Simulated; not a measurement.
Q: Species: the fermium ion Fm11+. Configuration: [Hg] 5f7 6p2. All-electron calculation, Dirac Kohn-Sham, exchange-only PBE, spin-unpolarised, spherical densities, finite nucleus; open shells fill j = l - 1/2 first; Fermi nuclear charge, rms radius 5.89 fm (estimated from 0.836 A^(1/3) + 0.57 fm). Program: a radial shooting solver on a logarithmic mesh with Libxc functionals. Some entries of the table are withheld. Estimate them.

| orbital | occ. | eigenvalue (hartree) | r(max) (bohr) |
|---|---|---|---|
| 1s1/2 | 2 | -5230.361 | 0.006922 |
| 2s1/2 | 2 | -1014.776 | 0.04254 |
| 2p1/2 | 2 | -983.1779 | 0.02952 |
| 2p3/2 | 4 | -768.3328 | 0.03955 |
| 3s1/2 | 2 | -267.8490 | 0.1207 |
| 3p1/2 | 2 | -253.0413 | 0.1110 |
| 3p3/2 | 4 | -202.4664 | 0.1307 |
| 3d3/2 | 4 | -179.1149 | 0.09983 |
| 3d5/2 | 6 | -169.3964 | 0.1049 |
| 4s1/2 | 2 | -76.37854 | 0.2676 |
| 4p1/2 | 2 | -69.46037 | (1) |
| 4p3/2 | 4 | -55.71905 | (2) |
| 4d3/2 | 4 | -44.78264 | 0.2863 |
| 4d5/2 | 6 | -42.34160 | 0.2966 |
| 4f5/2 | 6 | -27.93567 | 0.2474 |
| 4f7/2 | 8 | -27.25686 | 0.2518 |
| 5s1/2 | 2 | -22.68337 | 0.5436 |
| 5p1/2 | 2 | -19.80763 | (3) |
| 5p3/2 | 4 | -16.19932 | (4) |
| 5d3/2 | 4 | -11.94866 | 0.6615 |
| 5d5/2 | 6 | -11.39890 | 0.6837 |
| 6s1/2 | 2 | -8.21551 | 1.091 |
| 6p1/2 | 2 | -7.20316 | 1.153 |
| 5f5/2 | 6 | -6.56030 | 0.7795 |
| 5f7/2 | 1 | -6.45926 | 0.7923 |
| 6p3/2 | 0 | -6.34331 | 1.300 |

A: 
(1) 4p1/2 r(max) (bohr): 0.2626
(2) 4p3/2 r(max) (bohr): 0.2998
(3) 5p1/2 r(max) (bohr): 0.5541
(4) 5p3/2 r(max) (bohr): 0.6271

Time and hardware: the run behind this took 0.2 s on one thread (processor not recorded).
